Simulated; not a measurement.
`C[SiH](F)Cl` → `CF` + `[SiH]Cl`  (silylene formation by 1,1-elimination)

Program: an electronic-structure code. Geometries: PBE0-D4/def2-TZVP. ΔE: electronic, gas phase. CCSD(T)/CBS is the MP2 limit (def2-TZVPP, def2-QZVPP) plus CCSD(T) − MP2 in def2-TZVPP, frozen cores. This one scheme is used for every species. DFT in def2-TZVPP.

| species | RPA@PBE/def2-TZVPP energy (Eh) |
| --- | --- |
| `C[SiH](F)Cl` | -889.44759 |
| `CF` | -139.77196 |
| `[SiH]Cl` | -749.51975 |

(1) Work out ΔE.

Largest T1 diagnostic among the species: 0.013.

Answers

(1) ΔE = (-139.77196) + (-749.51975) − (-889.44759) = 0.15588 Eh = +409.3 kJ/mol. CCSD(T)/CBS gives +447.6 kJ/mol.

From r2SCAN to r2SCAN0 (25 % exact exchange), in def2-TZVPP and without D4, ΔE moves by +5.4 kJ/mol. The D4 term adds +12.7 kJ/mol with B3LYP and +6.8 kJ/mol with PBE0; it sums over pairs of atoms, weighted by their polarisabilities, and B3LYP, whose exchange is more repulsive, gets the larger term.

B3LYP here is the variant with VWN-RPA as its local correlation; programs differ in this.

Wall times of runs on species here (3 to 8 atoms): PBE0-D4/def2-TZVPP single point (3 runs), 0.55 to 2.4 s each; MP2/def2-QZVPP single point, 17 s. They ran on 2 threads (processor not recorded). The program was a development build.
